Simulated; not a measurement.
Relaxations of different proposals for one formula. C3H8N, drawn as [CH2]N(C)C. Multiplicity 2 throughout.

Start A:

```xyz
12

C      0.0005     1.5397     0.0000
N      0.0005     0.1195     0.0000
C     -1.2294    -0.5905     0.0000
C      1.2304    -0.5905     0.0000
H      0.9270     2.0746     0.0000
H     -0.9247     2.0739     0.0000
H     -2.1821    -1.1406     0.0000
H     -0.6858    -1.5321     0.0000
H     -1.7748     0.3542     0.0000
H      2.1732    -1.1349     0.0000
H      0.6844    -1.5363     0.0000
H      1.7810     0.3631     0.0000
```
Charge 0, spin multiplicity 2.

Calculation: PBE0-D3(BJ)/def2-TZVP, unrestricted.

```json
[
 {"": "A", "start": "flat 2D drawing taken as the geometry", "first stationary point": "first-order saddle (Cs; mode on H; against the end: another conformation or arrangement)", "final structure": "complex of C3H6N + H2 (closest contact C···H 2.6 Å)", "point group; torsions C3-N2-C4-H10, C4-N2-C3-H7 (°)": "C1", "ΔE (kcal/mol)": "68.8"},
 {"": "B", "start": "torsions set: C3-N2-C4-H10 = 120 deg, C4-N2-C3-H7 = 180 deg", "first stationary point": "minimum", "final structure": "same bonds", "point group; torsions C3-N2-C4-H10, C4-N2-C3-H7 (°)": "Cs; 68, 172", "ΔE (kcal/mol)": "0.0"},
 {"": "C", "start": "reference geometry (rough xTB geometry)", "first stationary point": "minimum", "final structure": "same bonds", "point group; torsions C3-N2-C4-H10, C4-N2-C3-H7 (°)": "Cs; -172, -68", "ΔE (kcal/mol)": "0.0"},
 {"": "D", "start": "torsions set: C3-N2-C4-H10 = 0 deg, C4-N2-C3-H7 = 180 deg", "first stationary point": "minimum", "final structure": "same bonds", "point group; torsions C3-N2-C4-H10, C4-N2-C3-H7 (°)": "Cs; -53, 172", "ΔE (kcal/mol)": "0.0"},
 {"": "E", "start": "torsions set: C3-N2-C4-H10 = 120 deg, C4-N2-C3-H7 = 120 deg", "first stationary point": "minimum", "final structure": "same bonds", "point group; torsions C3-N2-C4-H10, C4-N2-C3-H7 (°)": "Cs; 172, 68", "ΔE (kcal/mol)": "0.0"},
 {"": "F", "start": "torsions set: C3-N2-C4-H10 = 120 deg, C4-N2-C3-H7 = 90 deg", "first stationary point": "minimum", "final structure": "same bonds", "point group; torsions C3-N2-C4-H10, C4-N2-C3-H7 (°)": "Cs; 68, 53", "ΔE (kcal/mol)": "0.0"},
 {"": "G", "start": "torsions set: C3-N2-C4-H10 = -60 deg, C4-N2-C3-H7 = -60 deg", "first stationary point": "minimum", "final structure": "same bonds", "point group; torsions C3-N2-C4-H10, C4-N2-C3-H7 (°)": "Cs; -53, -68", "ΔE (kcal/mol)": "0.0"},
 {"": "H", "start": "torsions set: C3-N2-C4-H10 = 180 deg, C4-N2-C3-H7 = 0 deg", "first stationary point": "minimum", "final structure": "same bonds", "point group; torsions C3-N2-C4-H10, C4-N2-C3-H7 (°)": "Cs; -172, 53", "ΔE (kcal/mol)": "0.0"}
]
```

A symmetric start tends to keep its symmetry and may stop on a saddle point; such points were followed down their imaginary modes. ΔE is the electronic energy of the final structure above the lowest one found. Bonds are judged by distance (1.2 times the sum of covalent radii, 1.32 for bridging hydrogen, 1.5 where pieces are held stiffly; atoms across a flat four-ring of two O, N, S or halogen bridges, and doubly bridged s-block atoms, are not joined). A few starts can't show that the lowest structure is among them.
A: <S²> is 0.91 against 0.75 for a pure state.
A: Which piece holds the spin is not read from the run.
A: Distances between the pieces and their soft modes are only loosely converged.
